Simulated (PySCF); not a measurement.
Estimate the missing entries of this data sheet.

C4H5NOS.
SMILES: `OCc1cnsc1`

Conformer (atom-mapped SMILES and torsion angles): `[OH:1][CH2:2][c:3]1[cH:4][n:5][s:6][cH:7]1`: O1–C2–C3–C4 -130°, H–O1–C2–C3 60°.

```csv
property,level,value
point group of the GFN2-xTB geometry,GFN2-xTB,C1
"rotational constants A, B, C of the GFN2-xTB geometry",GFN2-xTB,"5.905, 1.461, 1.230 GHz"
dipole moment,CAM-B3LYP/def2-SVPD,?
HOMO energy,CAM-B3LYP/def2-SVPD,?
LUMO energy,CAM-B3LYP/def2-SVPD,?
lowest singlet excitation,TDDFT CAM-B3LYP/def2-SVPD,"5.61 eV (221 nm, f = 0.004)"
strongest line among the 8 lowest singlet transitions,TDDFT CAM-B3LYP/def2-SVPD,"S2 at 5.65 eV (220 nm, f = 0.138)"
lowest triplet excitation (Tamm–Dancoff),TDA CAM-B3LYP/def2-SVPD,4.02 eV
static isotropic polarisability,CAM-B3LYP/def2-SVPD,73.1 au
electronic spatial extent ⟨r²⟩ about the centre of nuclear charge,CAM-B3LYP/def2-SVPD,?
```

The electronic properties come from PySCF, for the isolated species, density fitting.

Give the electronic spatial extent ⟨r²⟩ about the centre of nuclear charge.

921 bohr².

Give the HOMO energy.

-8.84 eV.

Give the LUMO energy.

-0.12 eV.

The dipole moment?

1.08 D.

 The vertical singlet–triplet gap S1 − T1 is 1.59 eV (TDDFT singlet less Tamm–Dancoff triplet; S1: HOMO−2→LUMO, weight 0.81; T1: HOMO−1→LUMO, weight 0.61). No computed singlet falls in the visible range (750 to 380 nm, 1.65 to 3.26 eV); S1 lies 2.35 eV above its blue end. With B = h/(8π²I), that is 505.379 GHz u Å² over I, the principal moments of inertia are 85.6, 346.0 and 410.8 u Å² (most abundant isotopes). The 8 singlets span 5.61 to 7.35 eV, and their oscillator strengths add up to 0.25.

One conformer stands for the species.

Run time: the TDDFT CAM-B3LYP/def2-SVPD run behind this (12 atoms in its input) took 36 s of wall time on one thread (processor not recorded).
